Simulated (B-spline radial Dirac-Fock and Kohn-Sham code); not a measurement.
Atomic SCF run for Hs

ΔSCF core binding energies without Breit or QED terms, calculated with a radial B-spline solver. Keys: rel is the Hamiltonian (dirac, or spin-free x2c and nr, where L3 and M5 stand for the whole 2p and 3d shells), method is hf or an exchange,correlation pair (spin-unpolarised, also for the hole states), nuc the nuclear model, radius_factor scales its radius, rmax is the box in bohr, h the logarithmic mesh step, order the B-spline order, points the quadrature points per cell, c_factor scales the speed of light, and damp, ndamp, maxit and tol steer the iteration. The run stops when the commutator error falls below 10·tol·max(1, Z/10), or the numerical noise floor, and the energy has settled to about 1e-8 Ha; the virial ratio is −V/T.

Input (task.json):

```json
{"items": [{"Z": 108, "q": 0, "cfg": [[1, 0, 2], [2, 0, 2], [2, 1, 6], [3, 0, 2], [3, 1, 6], [3, 2, 10], [4, 0, 2], [4, 1, 6], [4, 2, 10], [4, 3, 14], [5, 0, 2], [5, 1, 6], [5, 2, 10], [5, 3, 14], [6, 0, 2], [6, 1, 6], [6, 2, 6], [7, 0, 2]], "A": 269, "rrms": 5.9666, "do": "settings", "holes": ["K", "L3", "M5"],
  "settings": [{"rel": "dirac", "method": "pbesol", "nuc": "fermi", "radius_factor": 1.0, "rmax": 45.0, "h": 0.3, "order": 8, "points": 10, "c_factor": 1.0, "maxit": 60, "damp": 0.5, "ndamp": 3, "tol": 1e-08}]}]}
```

Command: `python xray2_run.py task.json out`

Ground-state iterations:

```
iter   energy (Ha)        error
   1   -42845.63002522  6.21e+00
   2   -42848.80390493  5.85e-01
   3   -42851.19840164  1.72e-01
   4   -42851.48095170  8.37e-02
   5   -42851.45098279  4.54e-02
   6   -42851.47983259  3.22e-02
   7   -42851.50539302  3.29e-03
   8   -42851.50572415  7.02e-04
   9   -42851.50574038  1.12e-04
  10   -42851.50574092  6.97e-06
  11   -42851.50574092  8.49e-07
```

The ground state converged in 11 iterations, with total energy -42851.50574 Ha, virial ratio 1.72850 and highest orbital energy -4.52 eV. ΔSCF binding energies: K (1s) 174454.2 eV, L3 (2p3/2) 25022.5 eV, M5 (3d5/2) 5557.0 eV.
